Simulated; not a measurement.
Values are calculated unless marked as measured or tabulated.
The mercury ion Hg4+, 76 electrons, occupied as [Kr] 4d10 4f14 5s2 5p5.5 5d8 5f0.5 (fractional occupations, a model configuration).

Level of theory: scalar-relativistic Kohn-Sham, LDA (Slater exchange, Perdew-Zunger correlation), spin-polarised, spherical densities, finite nucleus; open shells are filled with parallel spins first (spin-orbit coupling, left out, can overturn this in heavy ions); Fermi nuclear charge, rms radius 5.4648 fm (a radial shooting solver on a logarithmic mesh with Libxc functionals).

Energy parts (eV):
part                       energy
total                  -533376.06
kinetic                 598229.30
electron-nucleus      -1324470.95
Hartree                 202596.25
exchange-correlation     -9730.65

Orbitals (lengths in bohr, moments of r in powers of bohr; r(max) is where P^2 peaks; r(90%) holds 90 % of the orbital's charge):
orbital  occ.  eigenvalue (eV)      <r^2>   r(max)   <1/r>  r(90%)
1s up       1        -83126.95  0.0003814  0.01024   97.45  0.0304
1s down     1        -83126.87  0.0003814  0.01024   97.45  0.0304
2s up       1        -14782.31   0.005804  0.05920   22.87   0.109
2s down     1        -14782.08   0.005804  0.05920   22.87   0.109
2p up       3        -12765.23   0.004900  0.04907   20.28   0.103
2p down     3        -12765.01   0.004900  0.04907   20.28   0.103
3s up       1        -3550.725    0.03740   0.1669   8.477   0.265
3s down     1        -3550.567    0.03740   0.1669   8.477   0.265
3p up       3        -2967.646    0.03852   0.1664   7.717   0.273
3p down     3        -2967.478    0.03852   0.1664   7.717   0.272
3d up       5        -2351.723    0.03189   0.1354   7.259   0.256
3d down     5        -2351.516    0.03189   0.1354   7.258   0.256
4s up       1        -824.0105     0.1801   0.3758   3.643   0.573
4s down     1        -823.7191     0.1801   0.3759   3.643   0.573
4p up       3        -632.6642     0.2060   0.3959   3.285   0.617
4p down     3        -632.3647     0.2059   0.3959   3.285   0.617
4d up       5        -405.1839     0.2329   0.4028   2.947   0.670
4d down     5        -404.8344     0.2327   0.4028   2.948   0.669
4f up       7        -152.7528     0.2798   0.3658   2.537   0.770
4f down     7        -152.2991     0.2784   0.3657   2.540   0.768
5s up       1        -174.1105     0.8960   0.8252   1.519    1.27
5s down     1        -172.5366     0.8932   0.8238   1.523    1.27
5p up       3        -121.6016      1.172   0.9221   1.304    1.47
5p down   2.5        -119.8441      1.170   0.9205   1.307    1.47
5d up       5         -61.6018      1.985    1.123  0.9873    1.96
5d down     3         -59.8145      2.001    1.122  0.9850    1.97
5f up     0.5         -20.3080      9.186    2.364  0.4391    4.31
5f down     0         -19.2926      9.817    2.442  0.4242    4.46
6s up       0         -48.6191      4.766    1.903  0.6226    2.93
6s down     0         -47.3843      4.820    1.910  0.6181    2.95
6p up       0         -36.5356      6.762    2.258  0.5187    3.50
6p down     0         -35.4805      6.863    2.270  0.5142    3.53
6d up       0         -23.0005      12.56    3.111  0.3833    4.78
6d down     0         -22.1904      12.97    3.146  0.3777    4.86
6f up       0         -11.7968      36.00    5.706  0.2497    8.14
6f down     0         -11.4121      38.54    5.916  0.2408    8.41

The highest occupied level is 5f up at -20.308 eV. The configuration is held as typed, so some empty levels lie below it. Summed over all electrons, <r^2> = 37.25 bohr^2, which gives a Langevin (diamagnetic) susceptibility term of -29.5 x 10^-6 cm^3/mol.

The calculation behind this needed 0.39 s (wall time) on one thread (processor not recorded).
